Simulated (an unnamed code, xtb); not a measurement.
C4H7BS: which of two structures lies lower

Structure X is a singlet given by its coordinates and structure Y is `B/C(S)=C/C=C`, a singlet. Both are isolated molecules in the gas phase, relaxed with r2SCAN-D4/def2-SVP; the shapes shown needn't be the lowest conformers.

X (Å):

```xyz
13

C    -1.5243    0.0728   -0.6143
C    -2.4991    0.2557   -1.5340
C    -1.0036    1.2122    0.1298
C    -0.1236    0.9921    1.1296
B    -0.7942   -1.3175   -0.2605
S     0.3088   -0.7312    1.3469
H     0.0773   -1.6332   -1.0526
H    -1.4774   -2.2475    0.1234
H    -2.9028    1.2506   -1.7597
H    -2.9216   -0.5859   -2.0923
H    -1.3211    2.2376   -0.1009
H     0.3563    1.7379    1.7665
H    -0.5172   -1.0158    2.3930
```

Close contacts (Å): C1–C2 1.35, C1–C3 1.46, C1–B5 1.61, C3–C4 1.35, C4–S6 1.79, B5–S6 2.04, C2–H9 1.10, C2–H10 1.09, C3–H11 1.10, C4–H12 1.09, B5–H7 1.22, B5–H8 1.22, S6–H13 1.36.

Y (Å):

```xyz
13

C    -1.3408   -0.2482   -1.0259
C    -1.0389   -0.1900    0.3166
C    -0.8154    0.9970    1.0999
C    -0.5221    0.9732    2.4187
B    -1.5427   -1.6207   -1.6879
S    -1.4903    1.2511   -1.9652
H    -1.4313   -2.6125   -1.0065
H    -1.8074   -1.7220   -2.8638
H    -1.7745    0.6464   -3.1369
H    -0.9613   -1.1509    0.8394
H    -0.8899    1.9648    0.5870
H    -0.4399    0.0252    2.9615
H    -0.3578    1.8931    2.9857
```

Question: Estimate E(Y) − E(X) at the level CCSD(T)/def2-SVP + ΔMP2/def2-TZVPP.

Answer: Calculated at CCSD(T)/def2-SVP + ΔMP2/def2-TZVPP: E(Y) − E(X) = +5.6 kcal/mol, so structure X lies lower.

The same difference at several levels:

```csv
level,geometry,E(Y) − E(X) (kcal/mol),departure from the last row (kcal/mol),"job, with rough time for the two"
GFN2-xTB,GFN2-xTB,+5.3,−0.3,optimisation
HF/STO-3G,GFN2-xTB,+19.4,+13.8,"single point, 2 s"
r2SCAN-D4/def2-SVP//GFN2-xTB,GFN2-xTB,+5.7,+0.1,"single point, 12 s"
r2SCAN-D4/def2-SVP,r2SCAN-D4/def2-SVP,+5.7,+0.1,"optimisation, 1.9 min"
HF/def2-SVP,r2SCAN-D4/def2-SVP,−4.0,−9.7,part of the CCSD(T) run
MP2/def2-SVP,r2SCAN-D4/def2-SVP,+5.9,+0.3,part of the CCSD(T) run
CCSD(T)/def2-SVP,r2SCAN-D4/def2-SVP,+5.4,−0.2,single point
CCSD(T)/def2-SVP + ΔMP2/def2-TZVPP,r2SCAN-D4/def2-SVP,+5.6,,"single point, 2.6 min"
```

HF/def2-SVP puts the two in the other order. The largest departure from CCSD(T)/def2-SVP + ΔMP2/def2-TZVPP is that of HF/STO-3G, 13.8 kcal/mol. The last row adds to CCSD(T) the change of the MP2 difference between the two basis sets, here +0.2 kcal/mol.

With thermal terms from frequencies at re-optimised GFN2-xTB minima (ideal gas, soft modes damped towards free rotors, one conformer each, 298.15 K, 1 atm): the zero-point term adds −0.9 kcal/mol; ΔH is +5.5 and ΔG +3.7 kcal/mol.

The correlated steps freeze 10 core orbitals. Run with the unnamed code, xtb 6.7.1; the last row on 2 threads of AMD EPYC (Zen 3) on a shared host.
